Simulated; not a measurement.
trans-Zr(py)2Cl4 (C10H10Cl4N2Zr). Charge 0, multiplicity 1. Geometry PBE-D4/def2-SVP.

```xyz
27

C    -1.306    2.368    1.814
C    -1.654    3.645    2.265
C    -1.212    4.763    1.545
C    -0.435    4.562    0.395
C    -0.127    3.254    0.007
C     1.651   -2.798   -0.213
C     2.013   -4.090   -0.607
C     1.214   -4.763   -1.543
C     0.079   -4.117   -2.050
C    -0.219   -2.824   -1.608
Cl   -1.212   -1.167    1.753
Cl    1.336    0.672   -1.917
Cl    1.906    0.299    1.474
Cl   -2.035    0.198   -1.318
N    -0.556    2.178    0.704
N     0.555   -2.178   -0.706
Zr   -0.001    0.000   -0.002
H    -1.627    1.455    2.340
H    -2.265    3.751    3.173
H    -1.470    5.780    1.876
H    -0.065    5.407   -0.203
H     0.480    3.039   -0.887
H     2.242   -2.223    0.517
H     2.913   -4.555   -0.180
H     1.474   -5.780   -1.872
H    -0.578   -4.603   -2.786
H    -1.099   -2.271   -1.973
```

In the def2 sets Zr takes a core potential, while STO-3G treats all electrons; there is no spin–orbit coupling. Single mean-field runs in def2-TZVP are fitted with def2-universal-jkfit. The restricted singlet is unstable towards broken spin symmetry in Hartree–Fock (as tested in another run); at HF/STO-3G, PBE-D4/def2-TZVP, r2SCAN-D4/def2-TZVP, PBE0-D4/def2-SVP and others this wasn't settled. Another isomer (singlet) lies 0.14 eV lower at PBE0-D4/def2-TZVP; other spin states weren't run for this one.

Question: Estimate the orbital energies around the gap (eV) with HF/STO-3G, PBE-D4/def2-TZVP, r2SCAN-D4/def2-TZVP, PBE0-D4/def2-SVP, PBE0-D4/def2-TZVP.

Answer: 
```csv
orbital,HF/STO-3G,PBE-D4/def2-TZVP,r2SCAN-D4/def2-TZVP,PBE0-D4/def2-SVP,PBE0-D4/def2-TZVP
HOMO−9,-9.87,-7.41,-7.79,-8.76,-8.82
HOMO−8,-9.49,-7.41,-7.61,-8.45,-8.49
HOMO−7,-9.48,-7.38,-7.58,-8.44,-8.47
HOMO−6,-9.33,-7.20,-7.52,-8.42,-8.44
HOMO−5,-9.29,-7.19,-7.51,-8.42,-8.41
HOMO−4,-9.28,-7.09,-7.44,-8.37,-8.38
HOMO−3,-8.92,-6.77,-7.11,-8.00,-8.09
HOMO−2,-8.65,-6.65,-6.99,-7.90,-7.98
HOMO−1,-8.64,-6.64,-6.99,-7.90,-7.98
HOMO,-8.56,-6.20,-6.53,-7.42,-7.52
LUMO,4.07,-3.07,-2.99,-2.21,-2.27
LUMO+1,4.11,-3.05,-2.96,-2.18,-2.25
LUMO+2,5.31,-2.30,-2.17,-1.36,-1.48
LUMO+3,5.54,-2.28,-2.17,-1.32,-1.42
LUMO+4,5.59,-2.25,-2.13,-1.28,-1.38
LUMO+5,5.59,-2.25,-2.09,-1.24,-1.31
```

Run times: 5 timed runs behind this (inputs of 27 atoms) needed 1.8 to 5.5 s of wall time each (median 4.9 s), on one NVIDIA H100 GPU, with 2 threads of AMD EPYC 7R13. Of these: PBE0-D4/def2-SVP single point, 3.5 s; r2SCAN-D4/def2-TZVP single point, 4.9 s; PBE-D4/def2-TZVP single point, 5.5 s; PBE0-D4/def2-TZVP single point, 5.5 s. Launch command: `dft run in.yaml --threads 2 --pin off --events-out ev --progress --plain --max-ram 22528MiB --backend cuda --devices 0, --max-vram 18GiB`. The times give a sense of scale, and aren't a controlled comparison. The hosts and some GPUs were shared with other jobs. The program was a development build.
